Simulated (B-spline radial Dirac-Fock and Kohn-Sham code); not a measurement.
Photoelectron lines of No⁷⁺ at 3950 eV

System: the No⁷⁺ ion in the configuration [Rn] 5f9.

Input file task.json (cfg lists n, l and occupation; rrms is the nuclear radius in fm):

```json
{"items": [{
  "Z": 102,
  "q": 7,
  "cfg": [[1, 0, 2], [2, 0, 2], [2, 1, 6], [3, 0, 2], [3, 1, 6], [3, 2, 10], [4, 0, 2], [4, 1, 6], [4, 2, 10], [4, 3, 14], [5, 0, 2], [5, 1, 6], [5, 2, 10], [5, 3, 9], [6, 0, 2], [6, 1, 6]],
  "A": 259,
  "rrms": 5.8989,
  "do": ["binding", "quiet", "photo", "scan"],
  "hv": [32.0, 76.9, 129.0, 268.0, 275.0, 613.0, 827.0, 1630.0, 1680.0, 1780.0, 1860.0, 2080.0, 2380.0, 3190.0, 3950.0, 4420.0, 7260.0, 8390.0, 9330.0, 18700.0, 25000.0, 32700.0, 47300.0, 107000.0]
}]}
```

Launch: `python xray_run.py task.json out`

Method: a relativistic central-field model (Hartree-Slater potential of the initial state, Latter tail, multipole expansion of the photon field, Dirac-Fock thresholds). Computed with a radial finite-basis atomic code. The asymmetry parameter β is from the dipole term alone. Kinetic energies are from the vacuum level. Open shells are spread statistically over j, without multiplet splitting.

```
subshell  electrons  binding (eV)  kinetic (eV)  σ (kb)     β
      4s          2        2231.6        1718.4    8.12  1.43
   4p1/2          2        2023.5        1926.5    9.19  1.42
   4p3/2          4        1601.7        2348.3    31.1  1.37
   4d3/2          4        1276.8        2673.2    38.8  1.20
   4d5/2          6        1202.8        2747.2    53.8  1.34
   4f5/2          6         773.3        3176.7    29.2  1.09
   4f7/2          8         753.2        3196.8    35.9  1.07
      5s          2         619.8        3330.2    2.69  1.52
   5p1/2          2         530.8        3419.2    2.98  1.63
   5p3/2          4         420.4        3529.6    8.52  1.53
   5d3/2          4         287.5        3662.5    8.56  1.35
   5d5/2          6         270.7        3679.3    11.6  1.43
   5f5/2       3.86         122.4        3827.6    2.76  1.12
   5f7/2       5.14         119.5        3830.5    3.37  1.09
      6s          2         176.9        3773.1   0.675  1.55
   6p1/2          2         144.3        3805.7   0.677  1.67
   6p3/2          4         120.5        3829.5    1.79  1.56
```

Branching ratios of the spin-orbit partners (statistical value in brackets): 4p 3.38 (2.00), 4d 1.38 (1.50), 4f 1.23 (1.33), 5p 2.86 (2.00), 5d 1.36 (1.50), 5f 1.22 (1.33), 6p 2.65 (2.00).

Run: 5.3 s of CPU time on 1 thread of Neoverse-V1 (shared host), peak memory 0.42 GiB.
